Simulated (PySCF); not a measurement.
Compound: C₃H₁₀BrGeN.
SMILES: `C[N](C)[Ge@@H]([CH3])[Br]`

The closed-shell SCF was solved with PySCF and density fitting under several settings on one GFN2-xTB geometry (grid level 2 and gas phase unless stated).

```json
{"settings": "PBE0/pcSseg-1", "basis functions": "200", "SCF cycles": "12", "E (Eh)": "-4825.0087", "HOMO (eV)": "-6.34", "LUMO (eV)": "0.42", "dipole (D)": "2.83"}
{"settings": "PBE0/def2-SVPD", "basis functions": "239", "SCF cycles": "11", "E (Eh)": "-4824.8412", "HOMO (eV)": "-6.40", "LUMO (eV)": "0.02", "dipole (D)": "2.81"}
{"settings": "HF/6-31G*", "basis functions": "140", "SCF cycles": "10", "E (Eh)": "-4821.0929", "HOMO (eV)": "-9.56", "LUMO (eV)": "3.73", "dipole (D)": "3.33"}
{"settings": "mPW1PW91/pcSseg-1, grid level 1", "basis functions": "200", "SCF cycles": "10", "E (Eh)": "-4826.1038", "HOMO (eV)": "-6.38", "LUMO (eV)": "0.41", "dipole (D)": "2.85"}
{"settings": "PBE/ANO-RCC-VDZP, grid level 4", "basis functions": "160", "SCF cycles": "13", "E (Eh)": "-4790.4181", "HOMO (eV)": "-4.97", "LUMO (eV)": "-0.74", "dipole (D)": "2.86"}
{"settings": "CAM-B3LYP/3-21G, IEF-PCM tetrahydrofuran", "basis functions": "100", "SCF cycles": "10", "E (Eh)": "-4803.0522", "HOMO (eV)": "-7.19", "LUMO (eV)": "1.95", "dipole (D)": "4.19"}
{"settings": "PBE0/pcSseg-1, grid level 1", "basis functions": "200", "SCF cycles": "10", "E (Eh)": "-4825.0088", "HOMO (eV)": "-6.34", "LUMO (eV)": "0.42", "dipole (D)": "2.83"}
{"settings": "wB97X-D/STO-3G", "basis functions": "66", "SCF cycles": "11", "E (Eh)": "-4772.1906", "HOMO (eV)": "-5.30", "LUMO (eV)": "6.58", "dipole (D)": "2.69"}
{"settings": "PBE0/6-31G*, IEF-PCM tetrahydrofuran, energy threshold 1e-11 Eh, damping 0.1 at the start, DIIS from the seventh cycle", "basis functions": "140", "SCF cycles": "17", "E (Eh)": "-4824.9302", "HOMO (eV)": "-6.11", "LUMO (eV)": "0.43", "dipole (D)": "3.94"}
```

Q: Estimate the row for these settings: OPBE/6-31G, energy threshold 1e-08 Eh, fitting basis def2-universal-jkfit.

A: 
| settings | basis functions | SCF cycles | E (Eh) | HOMO (eV) | LUMO (eV) | dipole (D) |
| --- | --- | --- | --- | --- | --- | --- |
| OPBE/6-31G, energy threshold 1e-08 Eh, fitting basis def2-universal-jkfit | 110 | 9 | -4826.7761 | -4.80 | -0.36 | 3.66 |

Q: Over all rows, what range does the HOMO–LUMO gap span?

A: From 4.23 eV (PBE/ANO-RCC-VDZP, grid level 4) to 13.29 eV (HF/6-31G*). The functional of the narrowest has no exact exchange, that of the widest 100 % exact exchange.

Q: And the dipole moment?

A: From 2.69 D (wB97X-D/STO-3G) to 4.19 D (CAM-B3LYP/3-21G, IEF-PCM tetrahydrofuran); the largest is 1.56 times the smallest, and the median is 2.85 D.

Q: Compare two rows with the functional PBE0: PBE0/pcSseg-1, grid level 1 and PBE0/def2-SVPD. Which energy is lower, and by how much?

A: PBE0/pcSseg-1, grid level 1 (200 functions) lies 0.1676 Eh or 105 kcal/mol below PBE0/def2-SVPD (239 functions). The smaller set gives the lower energy; the two sets aren't nested, so the variational bound doesn't order them by size.

wB97X-D ran without the empirical dispersion term, which would shift the total energy alone. Cycle counts include a coarse-grid stage where the run had one. All basis functions are spherical, in the Pople sets too. ANO-RCC sets were contracted for a scalar-relativistic Hamiltonian, but ran non-relativistically here. The species at its GFN2-xTB geometry (one conformer only).

Shape of the structure used: `[CH3:1][N:2]([CH3:3])[Ge@@H:4]([CH3:5])[Br:6]`: C1–N2–Ge4–C5 -55°.

Cost: 10 timed runs behind this (inputs of 16 atoms) took 10 s to 1.9 min of wall time each (median 26 s), on one thread of Arm Neoverse V2. Among them: HF/6-31G* NMR shielding, 10 s; wB97X-D/STO-3G indirect spin-spin coupling, 13 s; mPW1PW91/pcSseg-1 NMR shielding, 26 s; CAM-B3LYP/3-21G indirect spin-spin coupling, 27 s; TDDFT PBE0/def2-SVPD, 60 s; PBE/ANO-RCC-VDZP indirect spin-spin coupling, 1.9 min. The times give a sense of scale, and aren't a controlled comparison. The hosts were shared with other jobs, which can slow a run.
